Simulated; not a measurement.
Reaction (cleavage of the Si–Si bond): `F[Si]1([SiH3])[O][GeH2]1` + `C=C(F)S` → `C=C(F)S[SiH3]` + `F[SiH]1[O][GeH2]1`

Isolated molecules relaxed with PBE0-D4/def2-TZVP; ΔE leaves out vibrations. CCSD(T)/CBS is the MP2 limit (def2-TZVPP, def2-QZVPP) plus CCSD(T) − MP2 in def2-TZVPP, frozen cores. For Ge outer-core shells are correlated without core-valence functions, which leaves a few kJ/mol of doubt a bond. Scalar relativity is left out up to krypton. Each species was taken in one conformer, which may not be the lowest.

| species | CCSD(T)/CBS(def2) energy (Eh) |
| --- | --- |
| `F[Si]1([SiH3])[O][GeH2]1` | -2832.31741 |
| `C=C(F)S` | -575.43615 |
| `C=C(F)S[SiH3]` | -865.73895 |
| `F[SiH]1[O][GeH2]1` | -2542.03589 |

Work out ΔE.

ΔE = (-865.73895) + (-2542.03589) − (-2832.31741) − (-575.43615) = -0.02128 Eh = -55.9 kJ/mol.

Largest T1 diagnostic among the species: 0.015.

From PBE to PBE0 (25 % exact exchange), in def2-TZVPP and without D4, ΔE moves by −5.4 kJ/mol.

Wall times of runs on species here (7 to 10 atoms): PBE0-D4/def2-TZVPP single point (4 runs), 2.4 to 4.2 s each; CCSD(T)/def2-TZVPP single point (4 runs), 41 s to 4.2 min each. They ran on 2 to 4 threads of Arm Neoverse V1 or Arm Neoverse V2. The hosts were shared with other jobs. The program was a development build.
